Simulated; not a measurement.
Rf3+, configuration [Rn] 5f14 7p1 (not the ground configuration).

All-electron calculation, non-relativistic Kohn-Sham, SCAN, spin-unpolarised, spherical densities, point nucleus; meta-GGA in the generalised Kohn-Sham scheme; relativity is left out, which matters for an element this heavy. Program: a radial shooting solver on a logarithmic mesh with Libxc functionals.

Energy parts (eV):
total: -934481.10
kinetic: 934317.05
electron-nucleus: -2214559.00
Hartree: 360293.65
exchange-correlation: -14532.79

Orbitals (lengths in bohr, moments of r in powers of bohr; <r^-3> diverges for s and p1/2):
orbital  occ.  eigenvalue (eV)      <r^2>  <r^-3>   <1/r>      <r>
1s          2        -129725.5  0.0002819       -   103.4  0.01453
2s          2        -23112.27   0.004285       -   24.68  0.06050
2p          6        -22450.36   0.003137   41280   24.71  0.05095
3s          2        -6094.803    0.02533       -   9.832   0.1492
3p          6        -5759.469    0.02299    9589   9.791   0.1411
3d         10        -5133.860    0.01722    1767   9.750   0.1217
4s          2        -1665.293     0.1087       -   4.571   0.3110
4p          6        -1502.749     0.1079    2635   4.495   0.3088
4d         10        -1199.298     0.1041   453.5   4.357   0.3015
4f         14        -776.6501    0.09140   124.7   4.160   0.2814
5s          2        -396.6413     0.4326       -   2.192   0.6228
5p          6        -328.4699     0.4622   685.4   2.104   0.6423
5d         10        -206.8093     0.5440   102.8   1.913   0.6929
6s          2         -78.3535      2.143       -  0.9248    1.388
5f         14         -59.6628     0.9090   18.08   1.490   0.8766
6p          6         -58.8499      2.619   105.8  0.8315    1.531
7p          1         -19.2645      14.64   17.29  0.3410    3.640

The highest occupied level is 7p at -19.265 eV. Virial ratio -V/T = 2.00018. Summed over all electrons, <r^2> = 60.01 bohr^2, which gives a Langevin (diamagnetic) susceptibility term of -47.5 x 10^-6 cm^3/mol. The density falls to 0.001 e/bohr^3 at r = 4.45 bohr. The electron density at the nucleus is 8.153e+05 e/bohr^3.

Timing: the run behind this took 0.2 s of wall time on one thread (processor not recorded).
